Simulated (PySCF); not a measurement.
Constitutional and geometric isomers with formula C2H4BN. Gas-phase values, no solvent. One relaxed conformer stands for each flexible species; it need not be the lowest. Strings in code marks are SMILES.

The LUMO from two functionals at the same geometries (CAM-B3LYP-D3(BJ)/def2-TZVP), both in PySCF: PBE-D3(BJ)/def2-TZVP and TPSSh-D3(BJ)/def2-TZVP. 

```tsv
species	PBE-D3(BJ)/def2-TZVP (eV)
`BN=C=C`	-2.10
`B=C/C=N\[H]`	-3.13
`CBC#N`	-3.64
`B(C)=C=N`	-3.74
`[H]/N=C\B=C`	-2.53
`C=CB=N`	-1.93
`BC#CN`	-2.04
`[H]/B=C/N=C`	-2.97
`BNC#C`	-1.64
`B=NC=C`	-1.52
```

Problem. What does TPSSh-D3(BJ)/def2-TZVP give for each?

Solution. 
- `BN=C=C`: -1.54
- `B=C/C=N\[H]`: -2.51
- `CBC#N`: -3.08
- `B(C)=C=N`: -3.19
- `[H]/N=C\B=C`: -1.95
- `C=CB=N`: -1.37
- `BC#CN`: -1.50
- `[H]/B=C/N=C`: -2.27
- `BNC#C`: -1.04
- `B=NC=C`: -0.94
Over these rows, drawn at random from the members with no instability flagged (it was tested for open shells, ions and some series alone), PBE minus TPSSh-D3(BJ): mean -0.58 eV, from -0.70 eV to -0.54 eV.
